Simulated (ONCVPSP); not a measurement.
# Scattering properties, ONCV potential for actinium (Ac)

Ac, optimised norm-conserving Vanderbilt (ONCV), made with ONCVPSP 4.0.1 (PBE, scalar-relativistic). Core [Xe] 4f14, reference 5d10 6s2 6p6 6d1 7s1.5 (charge +0.5). Waves: 6s+7s: rc 2.55 bohr, ncon 4, nbas 8, qcut 5.7 1/bohr, 2 projectors; 6p: rc 3.20 bohr, ncon 4, nbas 7, qcut 3.7 1/bohr, 2 projectors, debl 1.6 Ha; 5d+6d: rc 1.70 bohr, ncon 5, nbas 9, qcut 9.5 1/bohr, 2 projectors; f scattering state at 0.36 Ha: rc 2.90 bohr, ncon 4, nbas 7, qcut 4.1 1/bohr, 1 projector. Local part: polynomial inside 1.15 bohr (lpopt 4, dvloc0 0 Ha). Core correction: Teter function fitted to the true core (icmod 2), fcfact 0.15.

In the f channel the program set the typed energies aside and used -0.097 Ha.

The phase is arctan(r·R′/R) of the radial function R(r), unwrapped; energies in Ha, scanned from -5 to 5 Ha. A pole is an energy at which the radial function vanishes at the test radius. The pseudo phase is shifted by a multiple of π to meet the all-electron one at the reference energy, and phase errors are pseudo minus all-electron; the curves can meet again beyond the range given. Levels narrower than the energy grid can be missing from the lists of poles. Where the grid stepped over a known ghost or core level, its pole and its step of π were put in at the level’s energy.

Q: For each channel, where are the poles, and over which energies does the pseudopotential scatter like the atom?

A:

| channel | radius (bohr) | reference energy (Ha) | poles, all-electron | poles, pseudo | unbroken range about the reference energy with phases within 0.05 rad | phase error 1 Ha above the reference energy (rad) |
| --- | --- | --- | --- | --- | --- | --- |
| s | 2.59 | -0.23 | -1.41, 2.72 | -4.68, -1.41, 2.67 | -4.7 to 4.1 | -0.001 |
| p | 3.25 | -0.84 | -0.73, 1.73 | -0.73, 1.74, 4.97 | below 0.1 | -0.402 |
| d | 1.72 | -0.17 | -2.79 | -2.79 | the whole range | +0.000 |
| f | 2.94 | -0.10 | 0.04, 2.19 | 0.05, 4.42 | below 0.2 | +1.279 |

Note: ghosts flagged at negative energy: s at -127.3 eV; GHOST(+) flagged for p at 5.0 eV, f at 21.3 eV. A true bound ghost makes a file unfit for plane-wave use.

Phases in the f channel:

```csv
E (Ha),all-electron,pseudo
-4.96,1.450,1.450
-4.48,1.444,1.443
-4.00,1.435,1.434
-3.52,1.425,1.424
-3.04,1.413,1.411
-2.56,1.396,1.395
-2.08,1.374,1.372
-1.60,1.340,1.339
-1.12,1.282,1.282
-0.64,1.139,1.145
-0.16,-0.733,-0.724
0.32,-1.908,-1.833
0.80,-3.342,-2.192
1.28,-4.427,-3.726
1.76,-4.625,-4.339
2.24,-4.722,-4.513
2.72,-4.813,-4.594
3.20,-4.986,-4.641
3.68,-6.320,-4.675
4.16,-7.576,-4.700
4.64,-7.732,-4.722
```

The ONCVPSP run behind this took 7.8 s (wall time) on one thread (processor not recorded).
